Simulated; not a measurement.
Reaction (redistribution): `[SiH3]B[SiH2]Cl` + `B[SiH](C)S` → `C[SiH](S)[SiH2]Cl` + `BB[SiH3]`

Program: an electronic-structure code. Geometries: PBE0-D4/def2-TZVP. ΔE: electronic, gas phase. CBS: MP2 limit from def2 TZ/QZ plus the TZ coupled-cluster correction, frozen cores. Functionals use def2-TZVPP. B3LYP here is the variant with VWN-RPA as its local correlation; programs differ in this. One conformer a species, not always the lowest.

CCSD(T)/CBS gives -49.5 kJ/mol.

Question: Another level gave -66.0 kJ/mol. Which?
A. B3LYP-D4/def2-TZVPP
B. ωB97M-V/def2-TZVPP
C. SCS-MP2/def2-TZVPP
D. PBE-D4/def2-TZVPP

Answer: D. PBE-D4 -66.0, B3LYP-D4 -59.6, SCS-MP2/def2-TZVPP -45.0, ωB97M-V -55.0 kJ/mol.

Largest T1 diagnostic among the species: 0.015.

In def2-TZVPP, CCSD(T) changes the Hartree–Fock value by −11.4 kJ/mol (the triples alone add −2.7 kJ/mol) and MP2 changes it by −15.5 kJ/mol. The D4 term adds −6.0 kJ/mol with B3LYP and −3.5 kJ/mol with PBE0; it sums over pairs of atoms, weighted by their polarisabilities, and B3LYP, whose exchange is more repulsive, gets the larger term.

CCSD(T)/CBS has its own doubt, a few kJ/mol and more with outer-core shells, so smaller differences from it don't rank the levels.

Wall-clock times of runs on species here (9 to 12 atoms): PBE-D4/def2-TZVPP single point (4 runs), 1.4 to 7 s each; CCSD(T)/def2-TZVPP single point (4 runs), 16 s to 13 min each. They ran on 2 to 4 threads of various Arm Neoverse and Intel Xeon processors. The hosts were shared, and the program was a development build.
